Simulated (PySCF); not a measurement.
Mayer bond orders and bond lengths

Compound: C4H6F2O2Si.
Atom-mapped SMILES: `[O:1]=[C:2]1[CH2:3][CH:4]([O:5][SiH:6]([F:7])[F:8])[CH2:9]1` (hydrogens: H10, H11 on C3; H12 on C4; H13 on Si6; H14, H15 on C9)

Cartesian coordinates in Å at the GFN2-xTB level; atoms count from 1:
```
atom  x, y, z in Å
O1    -3.0889    1.0888    0.1237
C2    -2.0287    0.5425    0.1527
C3    -1.5141   -0.7808   -0.3749
C4    -0.2329   -0.5648    0.4566
O5     0.9413   -0.6943   -0.2794
Si6    2.4125   -0.0815   -0.2065
F7     2.3863    1.4960   -0.4625
F8     3.1008   -0.6894   -1.4981
C9    -0.6959    0.8670    0.7980
H10   -2.1156   -1.6590   -0.1537
H11   -1.3159   -0.7491   -1.4450
H12   -0.1734   -1.2157    1.3345
H13    3.1895   -0.3254    0.9777
H14   -0.1467    1.6258    0.2429
H15   -0.7228    1.1480    1.8483
```

Bond orders from the PBE0/pcSseg-1 density (PySCF). Isolated species at its GFN2-xTB geometry (one conformer only).

(1) Where do the orders between heavy atoms depart from those drawn in the SMILES?

(2) Give the Mayer order of every bond, beside its length.

## Answers

(1) The largest departure is 0.198, at C4–O5 (drawn single, 0.802). Drawn single, order below 0.88: C4–O5 (0.802).

(2) 
```csv
bond,drawn as,length (Å),Mayer order
O1–C2,double,1.193,2.075
C2–C3,single,1.515,0.978
C3–C4,single,1.543,0.999
C4–O5,single,1.392,0.802
O5–Si6,single,1.595,1.048
Si6–F7,single,1.598,0.935
Si6–F8,single,1.585,0.980
C4–C9,single,1.543,1.017
C9–C2,single,1.516,0.979
C3–H10,single,1.087,0.932
C3–H11,single,1.089,0.916
C4–H12,single,1.094,0.937
Si6–H13,single,1.437,0.913
C9–H14,single,1.089,0.907
C9–H15,single,1.088,0.931
```

By pair of heavy elements: C–O: lowest C4–O5 (0.802, 1.392 Å), highest O1–C2 (2.075, 1.193 Å). C–C: lowest C2–C3 and C9–C2 (0.978, 1.515 Å), highest C4–C9 (1.017, 1.543 Å); in 4 of the 6 pairs the longer bond (by over 0.003 Å) has the higher order (by 0.02 or more). F–Si: lowest Si6–F7 (0.935, 1.598 Å), highest Si6–F8 (0.980, 1.585 Å). Bonds named together lie within 0.004.

Sum the orders of all bonds at each heavy atom with more than one neighbour and set the sums beside the valence in the SMILES.

C2 4.032 (drawn 4), C3 3.825 (drawn 4), C4 3.755 (drawn 4), O5 1.850 (drawn 2), Si6 3.876 (drawn 4), C9 3.834 (drawn 4). Orders between atoms that aren't bonded are not in these sums.

For a closed shell the Mayer order of atoms A and B is Σ (PS)μν (PS)νμ over the basis functions μ on A and ν on B, with P the density and S the overlap matrix.

The PBE0/pcSseg-1 NMR shielding run behind this (15 atoms in its input) needed 57 s of wall time on one thread of Arm Neoverse N1, with a peak memory of 0.83 GiB. The host was shared with other jobs.
